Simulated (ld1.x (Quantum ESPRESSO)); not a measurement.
# Configuration tests for iron (TM)

```
Element                 : Fe
Generator               : ld1.x (Quantum ESPRESSO) 7.5
Type                    : norm-conserving Troullier–Martins (Kleinman–Bylander form)
Functional              : PBE
Relativity              : scalar-relativistic
Frozen core             : [Ne]
Valence charge          : 16
Reference configuration : 3s2 3p6 3d7 4s1 4p0
Partial waves           : 3p (bound): rc 1.25 bohr; 3d (bound): rc 1.35 bohr; 3s (bound): rc 1.30 bohr
Local potential         : the s channel
Core correction         : full core density, not smoothed (it rises at the typed radius of 1.20 bohr, so ld1.x skipped the fit)
```

Occupied shells without a wave of their own: 4s. They enter only through the test configuration that unscreens the potential, and ld1.x also counts them in the model core charge.

Energies are relative to the spin-unpolarised reference configuration 3s2 3p6 3d7 4s1 4p0; without spin polarisation the order of configurations can differ from experiment. The frozen-core shift is the all-electron ΔE with the core orbitals held at their reference shape minus the fully relaxed ΔE.

ld1.x takes every shell without a wave as core, so the model core holds the 4s electrons as well and exchange and correlation see them twice. This cancels in the reference configuration, but the file is broken for other ones, and its errors say nothing about a proper core correction.

```json
{"valence configuration": "3s2 3p6 3d6 4s2 4p0", "charge": "0", "ΔE all-electron (eV)": "0.791", "error AE − PS (meV)": "+835", "frozen-core shift (meV)": "-2.6"}
{"valence configuration": "3s2 3p6 3d6 4s1 4p0", "charge": "+1", "ΔE all-electron (eV)": "9.520", "error AE − PS (meV)": "-40", "frozen-core shift (meV)": "-1.8"}
{"valence configuration": "3s2 3p6 3d6 4s0 4p0", "charge": "+2", "ΔE all-electron (eV)": "25.723", "error AE − PS (meV)": "-1641", "frozen-core shift (meV)": "-0.5"}
{"valence configuration": "3s2 3p6 3d7 4s0 4p0", "charge": "+1", "ΔE all-electron (eV)": "7.427", "error AE − PS (meV)": "-974", "frozen-core shift (meV)": "+1.3"}
{"valence configuration": "3s2 3p6 3d6 4s1.5 4p0", "charge": "+0.5", "ΔE all-electron (eV)": "4.275", "error AE − PS (meV)": "+480", "frozen-core shift (meV)": "-2.2"}
{"valence configuration": "3s2 3p5 3d6 4s2 4p0", "charge": "+1", "ΔE all-electron (eV)": "68.470", "error AE − PS (meV)": "+1535", "frozen-core shift (meV)": "+12"}
{"valence configuration": "3s2 3p6 3d6 4s0 4p1", "charge": "+1", "ΔE all-electron (eV)": "14.574", "error AE − PS (meV)": "-945", "frozen-core shift (meV)": "-1.4"}
```

A variational frozen-core shift is positive and of second order in the change. This column holds negative values, so the frozen-core run of ld1.x carries numerical noise or an error of first order here, and the column gives no more than the rough size of the effect.

The potential misses its own reference levels by up to 0.6 eV.

Run time: the run behind this needed 4.3 s on one thread (processor not recorded).
